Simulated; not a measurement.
Isolated molecules relaxed with PBE0-D4/def2-TZVP; ΔE leaves out vibrations. CBS: MP2 limit from def2 TZ/QZ plus the TZ coupled-cluster correction, frozen cores. This one scheme is used for every species. Functionals use def2-TZVPP. HSE06 is defined as in plane-wave codes. def2 core potentials past Kr. For Sn outer-core shells are correlated without core-valence functions, which leaves a few kJ/mol of doubt a bond. Each species was taken in one conformer, which may not be the lowest. Close contacts that the SMILES don't draw, and that count in the energies: Cl···B 2.10 Å in `[BH2][SnH2][CH2]Cl`.

Reaction (ligand exchange at the Sn–C bond): `[BH2][SnH2][CH2]Cl` + NH₃ → `[BH2][SnH2][NH2]` + `CCl`

| level | ΔE (kJ/mol) |
| --- | --- |
| HSE06-D4 | 9.0 |
| BHLYP-D4 | -18.2 |
| CAM-B3LYP-D4 | -12.5 |
| BLYP | -15.6 |
| r2SCAN | 3.0 |
| CCSD/def2-SVP | -16.2 |
| CCSD(T)/def2-SVP | -9.0 |
| CCSD/CBS(def2) | -9.8 |

What does CCSD(T)/CBS give? (Estimate.)

The program gave: +0.3 kJ/mol. The listed levels differ from it by 8.7, -18.5, -12.8, -15.9, 2.7, -16.5, -9.3, -10.1 kJ/mol.

Largest T1 diagnostic among the species: 0.013.

From PBE to PBE0 (25 % exact exchange), in def2-TZVPP and without D4, ΔE moves by −7.1 kJ/mol. In def2-TZVPP, CCSD(T) changes the Hartree–Fock value by +60.0 kJ/mol (the triples alone add +10.2 kJ/mol) and MP2 changes it by +68.5 kJ/mol.

CCSD(T)/CBS has its own doubt, a few kJ/mol and more with outer-core shells, so smaller differences from it don't rank the levels.

Wall times of runs on species here (4 to 10 atoms): HSE06-D4/def2-TZVPP single point, 1.6 s on 2 threads; CAM-B3LYP-D4/def2-TZVPP single point (4 runs), 0.56 to 3.5 s each on 2 to 4 threads; B3LYP-D4/def2-TZVPP single point (4 runs), 0.83 to 4.7 s each on 2 to 4 threads; PBE0-D4/def2-TZVP vibrational analysis (4 runs), 7.5 s to 2.2 min each on 2 to 4 threads. They ran on AMD EPYC 7R13 or Arm Neoverse V1 (where recorded). Some hosts were shared, and the program was a development build.
